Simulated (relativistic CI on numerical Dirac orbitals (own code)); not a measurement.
Radial Dirac CI calculation of La⁶⁺: levels, rates and radial parameters.

Command:

```sh
python run_levels.py task.json out
```

Input:

```
atom La  Z=57  charge=6  electrons=51
nucleus A=139  rms_radius_fm=4.8550
hamiltonian dirac-coulomb  breit=on  qed=on  c_scale=1
orbitals kli  potential=per-configuration
slater_scale 1
correlation none
mixing on
configurations
  [Kr] 4d10 5s2 5p3
  [Kr] 4d10 5s 5p4
  [Kr] 4d10 4f2 5s2 5p
  [Kr] 4d10 4f 5s2 5p2
  [Kr] 4d10 5s2 5p2 5d
  [Kr] 4d10 5p5
  [Kr] 4d10 5s2 5p 5d2
  [Kr] 4d10 5s 5p3 5d
  [Kr] 4d10 5s2 5p2 5f
  [Kr] 4d10 4f 5s2 5p 5d
  [Kr] 4d10 4f2 5p3
  [Kr] 4d10 4f 5s 5p3
  [Kr] 4d10 4f2 5s 5p2
  [Kr] 4d10 5s2 5p2 5g
  [Kr] 4d10 5s2 5p2 6s
  [Kr] 4d10 4f 5p4
  [Kr] 4d10 5p3 5d2
  [Kr] 4d10 5s2 5p2 6p
  [Kr] 4d10 5s 5p3 5f
  [Kr] 4d10 4f 5s 5p2 5d
  [Kr] 4d10 5s2 5p 5f2
  [Kr] 4d10 4f 5s2 5p 5f
  [Kr] 4d10 5s 5p3 5g
  [Kr] 4d10 5p4 5d
  [Kr] 4d10 4f 5s2 5p 6s
  [Kr] 4d10 5s2 5p2 6d
  [Kr] 4d10 4f 5s2 5p 5g
  [Kr] 4d10 5s 5p2 5d2
  [Kr] 4d10 5s2 5p 5d 5f
  [Kr] 4d10 4f 5p3 5d
  [Kr] 4d10 5s2 5p2 7s
  [Kr] 4d10 5s 5p3 6s
  [Kr] 4d10 5s2 5p 5g2
  [Kr] 4d10 5s 5p2 5d 6s
  [Kr] 4d10 4f 5s 5p2 5f
  [Kr] 4d10 5s2 5p2 7p
  [Kr] 4d10 5p3 5f2
  [Kr] 4d10 5s 5p3 6p
  [Kr] 4d10 5s2 5p2 6f
  [Kr] 4d10 5s2 5p 5f 6s
end
```

Hardware: one thread of Intel Xeon Platinum 8259CL, on a shared host. Rates were computed among at most 200 levels.

How large is the problem, and how long does it take?

4373 determinants at the lowest M give 4373 levels; 362 SCF iterations in all; about 7.9 s of CPU and 0.18 GiB at the peak.
